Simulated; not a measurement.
Species: Cf LIX. Configuration: [Kr] 4d4.

Calculated with a radial shooting solver on a logarithmic mesh with Libxc functionals: scalar-relativistic Kohn-Sham, LDA (Slater exchange, VWN5 correlation), spin-polarised, spherical densities, finite nucleus; open shells are filled with parallel spins first (spin-orbit coupling, left out, can overturn this in heavy ions); Fermi nuclear charge, rms radius 5.84 fm (estimated from 0.836 A^(1/3) + 0.57 fm).

Energy parts (hartree):
total: -30250.4673
kinetic: 37081.4507
electron-nucleus: -72517.0846
Hartree: 5563.7445
exchange-correlation: -378.5779

Orbitals (lengths in bohr, moments of r in powers of bohr; <r^-3> diverges for s and p1/2):
orbital,occ.,eigenvalue (hartree),<r^-3>,<r^2>,<r^4>
1s up,1,-5095.466,-,0.0002182,1.392e-07
1s down,1,-5095.454,-,0.0002182,1.392e-07
2s up,1,-1073.507,-,0.003227,0.00001838
2s down,1,-1073.269,-,0.003226,0.00001838
2p up,3,-893.9430,62470,0.002987,0.00001786
2p down,3,-893.7289,62490,0.002987,0.00001786
3s up,1,-361.6482,-,0.02028,0.0006171
3s down,1,-361.4821,-,0.02027,0.0006161
3p up,3,-312.0906,16000,0.02211,0.0007567
3p down,3,-311.9104,16010,0.02209,0.0007548
3d up,5,-274.2606,1678,0.01832,0.0005727
3d down,5,-274.0338,1678,0.01831,0.0005715
4s up,1,-168.0940,-,0.08072,0.009061
4s down,1,-167.5306,-,0.08074,0.009071
4p up,3,-150.0307,5459,0.09082,0.01160
4p down,3,-149.4773,5451,0.09091,0.01163
4d up,4,-135.0204,566.6,0.09046,0.01190
4d down,0,-134.4633,566.2,0.09057,0.01194

The highest occupied level is 4d up at -3674.1 eV. For comparison, the ionisation energy in NIST's Atomic Spectra Database is 3747 eV (theoretical). In exact Kohn-Sham theory the highest level is minus the ionisation energy, but local and semilocal functionals leave it too shallow, through self-interaction and a potential that decays too fast; potentials with the right tail come closer. Spin moment in Bohr magnetons: 4. The spin density at the nucleus is -238.0 e/bohr^3 (1s -37.2, 2s -169.0, 3s -38.1, 4s 6.4). The density falls to 0.001 e/bohr^3 at r = 0.78 bohr.

Time and hardware: the run behind this took 0.23 s of wall time on one thread (processor not recorded).
